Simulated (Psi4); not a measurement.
C6H14B, charge +1, singlet, at the geometry of the source list (a state made from the parent by changing its charge); Psi4 with CCSD(T)/STO-3G.

Input for Psi4:
```
memory 2 GB

molecule {
1 1
  C    -1.15650000    1.72740000    0.33810000
  C    -1.16410000    1.34330000   -0.96890000
  B     0.07770000    0.20820000   -0.11650000
  C    -0.43050000   -1.16540000    0.36340000
  C    -1.90980000   -1.55100000    0.26410000
  C     1.54000000    0.64170000   -0.36040000
  C     2.63050000   -0.28080000    0.20100000
  H    -0.56190000    2.56210000    0.68120000
  H    -1.83810000    1.30390000    1.06240000
  H    -0.62500000    1.91100000   -1.71430000
  H    -1.90660000    0.65070000   -1.34340000
  H     0.16300000   -1.96140000   -0.10250000
  H    -0.13240000   -1.24440000    1.42240000
  H    -2.21090000   -1.64960000   -0.77680000
  H    -2.07500000   -2.51360000    0.74140000
  H    -2.56120000   -0.82790000    0.74810000
  H     1.70730000    0.70570000   -1.44610000
  H     1.73500000    1.66410000   -0.01920000
  H     3.61380000    0.11140000   -0.03870000
  H     2.54880000   -0.35590000    1.27990000
  H     2.55560000   -1.27930000   -0.21540000
}

set basis sto-3g

energy('ccsd(t)')
print_variables()
```

It wrote (shortened):

```
   => Loading Basis Set <=

    Name: STO-3G
    Role: ORBITAL
    Keyword: BASIS

         ---------------------------------------------------------
                                   SCF
               by Justin Turney, Rob Parrish, Andy Simmonett
                          and Daniel G. A. Smith
                              RHF Reference
         ---------------------------------------------------------

  ==> Geometry <==

    Molecular point group: c1
    Full point group: C1

    Geometry (in Angstrom), charge = 1, multiplicity = 1:

       Center              X                  Y                   Z               Mass
    ------------   -----------------  -----------------  -----------------  -----------------
         C           -1.108993777941     1.625008829685     0.368514288407    12.000000000000
         C           -1.116593777941     1.240908829685    -0.938485711593    12.000000000000
         B            0.125206222059     0.105808829685    -0.086085711593    11.009305360000
         C           -0.382993777941    -1.267791170315     0.393814288407    12.000000000000
         C           -1.862293777941    -1.653391170315     0.294514288407    12.000000000000
         C            1.587506222059     0.539308829685    -0.329985711593    12.000000000000
         C            2.678006222059    -0.383191170315     0.231414288407    12.000000000000
         H           -0.514393777941     2.459708829685     0.711614288407     1.007825032230
         H           -1.790593777941     1.201508829685     1.092814288407     1.007825032230
         H           -0.577493777941     1.808608829685    -1.683885711593     1.007825032230
         H           -1.859093777941     0.548308829685    -1.312985711593     1.007825032230
         H            0.210506222059    -2.063791170315    -0.072085711593     1.007825032230
         H           -0.084893777941    -1.346791170315     1.452814288407     1.007825032230
         H           -2.163393777941    -1.751991170315    -0.746385711593     1.007825032230
         H           -2.027493777941    -2.615991170315     0.771814288407     1.007825032230
         H           -2.513693777941    -0.930291170315     0.778514288407     1.007825032230
         H            1.754806222059     0.603308829685    -1.415685711593     1.007825032230
         H            1.782506222059     1.561708829685     0.011214288407     1.007825032230
         H            3.661306222059     0.009008829685    -0.008285711593     1.007825032230
         H            2.596306222059    -0.458291170315     1.310314288407     1.007825032230
         H            2.603106222059    -1.381691170315    -0.184985711593     1.007825032230

  Running in c1 symmetry.

  Rotational constants: A =      0.09840  B =      0.06222  C =      0.04293 [cm^-1]
  Rotational constants: A =   2949.89714  B =   1865.29427  C =   1287.00462 [MHz]
  Nuclear repulsion =  293.189998432989512

  Charge       = 1
  Multiplicity = 1
  Electrons    = 54
  Nalpha       = 27
  Nbeta        = 27

  ==> Algorithm <==

  SCF Algorithm Type is PK.
  DIIS enabled.
  MOM disabled.
  Fractional occupation disabled.
  Guess Type is SAD.
  Energy threshold   = 1.00e-08
  Density threshold  = 1.00e-08
  Integral threshold = 1.00e-12

  ==> Primary Basis <==

  Basis Set: STO-3G
    Blend: STO-3G
    Number of shells: 35
    Number of basis functions: 49
    Number of Cartesian functions: 49
    Spherical Harmonics?: true
    Max angular momentum: 1

  ==> Integral Setup <==

  Using in-core PK algorithm.
   Calculation information:
      Number of atoms:                  21
      Number of AO shells:              35
      Number of primitives:            105
      Number of atomic orbitals:        49
      Number of basis functions:        49

      Integral cutoff                 1.00e-12
      Number of threads:                 1

  Performing in-core PK
  Using 1501850 doubles for integral storage.
  We computed 186916 shell quartets total.
  Whereas there are 198765 unique shell quartets.

  ==> DiskJK: Disk-Based J/K Matrices <==

    J tasked:                  Yes
    K tasked:                  Yes
    wK tasked:                  No
    Schwarz Cutoff:          1E-12

  Minimum eigenvalue in the overlap matrix is 1.9810107348E-01.
  Reciprocal condition number of the overlap matrix is 7.5648200320E-02.
    Using symmetric orthogonalization.

  ==> Pre-Iterations <==

  SCF Guess: Superposition of Atomic Densities via on-the-fly atomic UHF (no occupation information).

   -------------------------
    Irrep   Nso     Nmo
   -------------------------
     A         49      49
   -------------------------
    Total      49      49
   -------------------------

  ==> Iterations <==

                        Total Energy        Delta E     RMS |[F,P]|

   @RHF iter SAD:  -250.63545613356962   -2.50635e+02   0.00000e+00
   @RHF iter   1:  -256.65955279368097   -6.02410e+00   5.88645e-03 ADIIS/DIIS
   @RHF iter   2:  -256.71973302812648   -6.01802e-02   9.50503e-04 ADIIS/DIIS
   @RHF iter   3:  -256.72188875497528   -2.15573e-03   2.68257e-04 ADIIS/DIIS
   @RHF iter   4:  -256.72211551399533   -2.26759e-04   6.17644e-05 DIIS
   @RHF iter   5:  -256.72213094084464   -1.54268e-05   1.78298e-05 DIIS
   @RHF iter   6:  -256.72213233797726   -1.39713e-06   2.51220e-06 DIIS
   @RHF iter   7:  -256.72213236328889   -2.53116e-08   7.27990e-07 DIIS
   @RHF iter   8:  -256.72213236604529   -2.75639e-09   3.66230e-07 DIIS
   @RHF iter   9:  -256.72213236665044   -6.05155e-10   8.23304e-08 DIIS
   @RHF iter  10:  -256.72213236669273   -4.22915e-11   2.83595e-08 DIIS
   @RHF iter  11:  -256.72213236669540   -2.67164e-12   5.73536e-09 DIIS
  Energy and wave function converged.

  ==> Post-Iterations <==

    Orbital Energies [Eh]
    ---------------------

    Doubly Occupied:

[...]
    Virtual:

[...]
      49A      0.685054

    Final Occupation by Irrep:
              A
    DOCC [    27 ]
    NA   [    27 ]
[...]
  @RHF Final Energy:  -256.72213236669540
    Total Energy =                       -256.7221323666954049
[...]
	One-electron energy          =   -916.32723935304716
	Two-electron energy          =    366.41510855336236
	Reference energy             =   -256.72213236669523

            **************************
            *                        *
            *        CCENERGY        *
            *                        *
            **************************

    Nuclear Rep. energy (wfn)     =  293.189998432989512
    SCF energy          (wfn)     = -256.722132366695405
    Reference energy    (file100) = -256.722132366695234

    Input parameters:
    -----------------
    Wave function   =     CCSD_T
    Reference wfn   =     RHF
    Brueckner       =     No
    Maxiter         =     50
    R_Convergence   =     1.0e-07
    E_Convergence   =     1.0e-06
    Restart         =     Yes
    DIIS            =     Yes
    AO Basis        =     NONE
    ABCD            =     NEW
    Cache Level     =     2
    Cache Type      =     LOW
    Print Level     =     1
    Num. of threads =     1
    # Amps to Print =     10
    Print MP2 Amps? =     No
    Analyze T2 Amps =     No
    Print Pair Ener =     No
    Local CC        =     No
    SCS-MP2         =     False
    SCSN-MP2        =     False
    SCS-CCSD        =     False

MP2 correlation energy -0.3593826036857483
                Solving CC Amplitude Equations
                ------------------------------
  Iter             Energy              RMS        T1Diag      D1Diag    New D1Diag    D2Diag
  ----     ---------------------    ---------   ----------  ----------  ----------   --------
     0        -0.359382603685748    0.000e+00    0.000000    0.000000    0.000000    0.139566
     1        -0.429423272172492    9.656e-02    0.003780    0.021697    0.021697    0.165539
     2        -0.461409947013421    3.591e-02    0.005254    0.030320    0.030320    0.182309
     3        -0.464004604346431    8.839e-03    0.005929    0.034735    0.034735    0.186616
     4        -0.464478631975258    3.817e-03    0.006238    0.036757    0.036757    0.189605
     5        -0.464444580989526    1.282e-03    0.006345    0.037534    0.037534    0.190445
     6        -0.464407230489088    4.913e-04    0.006384    0.037825    0.037825    0.190673
     7        -0.464395067928492    1.925e-04    0.006398    0.037944    0.037944    0.190741
     8        -0.464394369465609    7.789e-05    0.006402    0.037987    0.037987    0.190756
     9        -0.464394586606556    2.750e-05    0.006402    0.038002    0.038002    0.190755
    10        -0.464394316183394    1.296e-05    0.006403    0.038009    0.038009    0.190752
    11        -0.464394549569378    4.514e-06    0.006403    0.038012    0.038012    0.190751
    12        -0.464394586641512    1.459e-06    0.006403    0.038012    0.038012    0.190750
    13        -0.464394668373531    5.644e-07    0.006403    0.038012    0.038012    0.190750
    14        -0.464394701887231    2.220e-07    0.006403    0.038013    0.038013    0.190750
    15        -0.464394706381232    8.242e-08    0.006403    0.038013    0.038013    0.190750

    Iterations converged.

    Largest TIA Amplitudes:
             23   0        -0.0194956817
             26   1        -0.0180650448
             26   0        -0.0167590486
             16   0        -0.0139135073
             26   2        -0.0128096553
             24   0        -0.0119698456
             17   0        -0.0086191170
             23   1         0.0084583595
             20   1        -0.0075570454
             16   1         0.0065932485

    Largest TIjAb Amplitudes:
     26  26   0   0        -0.0513748733
     20  26   0   0        -0.0383764393
     26  20   0   0        -0.0383764393
     20  20   0   0        -0.0334523922
     13  13   3   3        -0.0323966713
     15  15   0   0        -0.0312120394
     23  23   7   7        -0.0273162540
     15  20   0   0        -0.0256558830
     20  15   0   0        -0.0256558830
     23  23  14  14        -0.0256467421

    SCF energy       (wfn)                    = -256.722132366695405
    Reference energy (file100)                = -256.722132366695234

    Opposite-spin MP2 correlation energy      =   -0.313143075449272
    Same-spin MP2 correlation energy          =   -0.046239528236476
    Singles MP2 correlation energy            =   -0.000000000000000
    MP2 correlation energy                    =   -0.359382603685748
      * MP2 total energy                      = -257.081514970380965

    Opposite-spin CCSD correlation energy     =   -0.424323645074283
    Same-spin CCSD correlation energy         =   -0.040071061306949
    Singles CCSD correlation energy           =    0.000000000000000
    CCSD correlation energy                   =   -0.464394706381232
      * CCSD total energy                     = -257.186527073076491

            **************************
            *                        *
            *        CCTRIPLES       *
            *                        *
            **************************

    Wave function   =    CCSD_T
    Reference wfn   =      RHF

    Nuclear Rep. energy (wfn)                =  293.189998432989512
    SCF energy          (wfn)                = -256.722132366695405
    Reference energy    (file100)            = -256.722132366695234
    CCSD energy         (file100)            =   -0.464394706381232
    Total CCSD energy   (file100)            = -257.186527073076491

    Number of ijk index combinations:             3654
    Approx. words needed per explicit thread:           42592
    Number of threads for explicit ijk threading:    1

    MKL num_threads set to 1 for explicit threading.

    (T) energy                                =   -0.005566932528191
      * CCSD(T) total energy                  = -257.192094005604645

  Variable Map:
  ----------------------------------------------------------------------------
[...]
  Array Variable Map:
  ----------------------------------------------------------------------------
[...]
[...]
```
